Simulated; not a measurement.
Values are calculated unless marked as measured or tabulated.
Db, configuration [Rn] 5f14 6d2.5 7s2 7p0.5 (fractional occupations, a model configuration). Level of theory: Dirac Kohn-Sham, PBEsol, spin-unpolarised, spherical densities, finite nucleus; open shells fill j = l - 1/2 first; Fermi nuclear charge, rms radius 5.96 fm (estimated from 0.836 A^(1/3) + 0.57 fm) (a radial shooting solver on a logarithmic mesh with Libxc functionals).

X-ray form factor f0, the Fourier transform of the density (f0(0) = 105):

sin(theta)/lambda (1/angstrom),f0 (electrons)
0.05,103.439
0.1,99.617
0.15,94.901
0.2,90.012
0.25,85.170
0.3,80.456
0.4,71.683
0.5,64.119
0.6,57.822
0.8,48.274
1,41.449
1.25,35.121
1.5,30.121
2,22.302

Cost: the run behind this took 0.31 s of wall time on one thread (processor not recorded).
